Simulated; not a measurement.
Species: Co. Configuration: [Ar] 3d7 4s2 (the NIST ground configuration).

All-electron calculation, non-relativistic Kohn-Sham, MS2 meta-GGA, spin-polarised, spherical densities, point nucleus; open shells are filled with parallel spins first; meta-GGA in the generalised Kohn-Sham scheme. Program: a radial shooting solver on a logarithmic mesh with Libxc functionals.

Energy parts (eV):
total: -37621.074
kinetic: 37591.727
electron-nucleus: -89642.471
Hartree: 16034.987
exchange-correlation: -1605.318

Orbitals (lengths in bohr, moments of r in powers of bohr; r(90%) holds 90 % of the orbital's charge):
\begin{tabular}{lrrrr}
orbital & occ. & eigenvalue (eV) & r(90%) & <r^4> \\ \hline
1s up & 1 & -7531.644 & 0.101 & 0.00004800 \\
1s down & 1 & -7531.603 & 0.101 & 0.00004800 \\
2s up & 1 & -890.7729 & 0.399 & 0.01073 \\
2s down & 1 & -889.5512 & 0.398 & 0.01065 \\
2p up & 3 & -770.0005 & 0.370 & 0.007994 \\
2p down & 3 & -768.8721 & 0.369 & 0.007933 \\
3s up & 1 & -104.5239 & 1.16 & 0.7907 \\
3s down & 1 & -100.8699 & 1.17 & 0.8051 \\
3p up & 3 & -68.1159 & 1.26 & 1.083 \\
3p down & 3 & -64.3757 & 1.27 & 1.123 \\
3d up & 5 & -9.8644 & 1.82 & 6.059 \\
3d down & 2 & -6.3967 & 2.01 & 10.15 \\
4s up & 1 & -5.6423 & 4.39 & 160.8 \\
4s down & 1 & -5.1774 & 4.62 & 195.1 \\
4p up & 0 & -1.3000 & 6.73 & 935.4 \\
4p down & 0 & -1.0818 & 7.19 & 1227 \\
\end{tabular}

The highest occupied level is 4s down at -5.177 eV. The spin density at the nucleus is -0.054 e/bohr^3 (1s -0.080, 2s -1.723, 3s 0.982, 4s 0.767), a Fermi contact field of -2.83 T. The density falls to 0.001 e/bohr^3 at r = 4.42 bohr. Summed over all electrons, <r^2> = 37.59 bohr^2, which gives a Langevin (diamagnetic) susceptibility term of -29.8 x 10^-6 cm^3/mol. For comparison, the ionisation energy in NIST's Atomic Spectra Database is 7.881 eV (measured). In exact Kohn-Sham theory the highest level is minus the ionisation energy, but local and semilocal functionals leave it too shallow, through self-interaction and a potential that decays too fast; potentials with the right tail come closer. Virial ratio -V/T = 2.00078. Spin moment in Bohr magnetons: 3.

The run behind this took 0.17 s of wall time on one thread (processor not recorded).
